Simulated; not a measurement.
Consider the cleavage of the B–Si bond: `[SiH3][SiH2]BS` + `CCO` → `CCOBS` + `[SiH3][SiH3]`.

Gas-phase electronic energies from the program, PBE0-D4/def2-TZVP geometries. CBS: MP2 limit from def2 TZ/QZ plus the TZ coupled-cluster correction, frozen cores. DFT in def2-TZVPP. B3LYP here is the variant with VWN-RPA as its local correlation; programs differ in this. One conformer a species, not always the lowest.

| level | ΔE (eV) |
| --- | --- |
| B3LYP | -1.43 |
| MP2/def2-TZVPP | -1.41 |

Question: What does CCSD(T)/CBS give? (Estimate.)

Answer: The calculation gave: -1.34 eV. The listed levels differ from it by -0.09, -0.07 eV.

Largest T1 diagnostic among the species: 0.016.

In def2-TZVPP, CCSD(T) changes the Hartree–Fock value by +0.21 eV (the triples alone add +0.03 eV) and MP2 changes it by +0.18 eV. The D4 term adds +0.04 eV with B3LYP and +0.02 eV with PBE0; it sums over pairs of atoms, weighted by their polarisabilities, and B3LYP, whose exchange is more repulsive, gets the larger term. From PBE to PBE0 (25 % exact exchange), in def2-TZVPP and without D4, ΔE moves by −0.04 eV.

CCSD(T)/CBS has its own doubt, a few kJ/mol and more with outer-core shells, so smaller differences from it don't rank the levels.

Wall-clock times of runs on species here (8 to 12 atoms): PBE0-D4/def2-TZVPP single point (4 runs), 1.5 to 3.3 s each; CCSD(T)/def2-TZVPP single point (4 runs), 6.5 s to 3.1 min each. They ran on 2 to 4 threads of Arm Neoverse V1 (where recorded). Some hosts were shared, and the program was a development build.
